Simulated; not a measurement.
Values are calculated unless marked as measured or tabulated.
At3+, 82 electrons, occupied as [Hg] 6p(up 2, down 0). Code: a radial shooting solver on a logarithmic mesh with Libxc functionals. Model: scalar-relativistic Kohn-Sham, r2SCAN, spin-polarised, spherical densities, finite nucleus; meta-GGA in the generalised Kohn-Sham scheme; Fermi nuclear charge, rms radius 5.5391 fm.

Normalised radial functions P(r) = r R(r), r in bohr:

```
   r/bohr * 5p up (the largest magnitude, 1.23, reaches the edge; | marks zero)
 0.002623                             *
 0.003526                             |*
 0.004779                             |*
 0.006425                             |*
 0.008639                             | *
  0.01161                             |  *
  0.01574                             |    *
  0.02116                             |     *
  0.02845                             |      *
  0.03825                             |      *
  0.05184                             |   *
   0.0697                            *|
  0.09371                     *       |
    0.126                  *          |
   0.1708                         *   |
   0.2296                             |       *
   0.3087                             |              *
    0.415                             |     *
   0.5579               *             |
   0.7562  *                          |
    1.017     *                       |
    1.367                 *           |
    1.838                         *   |
    2.491                            *|
    3.348                             *
    4.502                             *
    6.053                             *
```

5p up: eigenvalue -149.83 eV, 3 radial nodes at r = 0.0662, 0.190, 0.458 bohr, <r> = 0.896 bohr, 90 % of the charge inside 1.28 bohr.

Time and hardware: the run behind this took 0.36 s of wall time on one thread (processor not recorded).
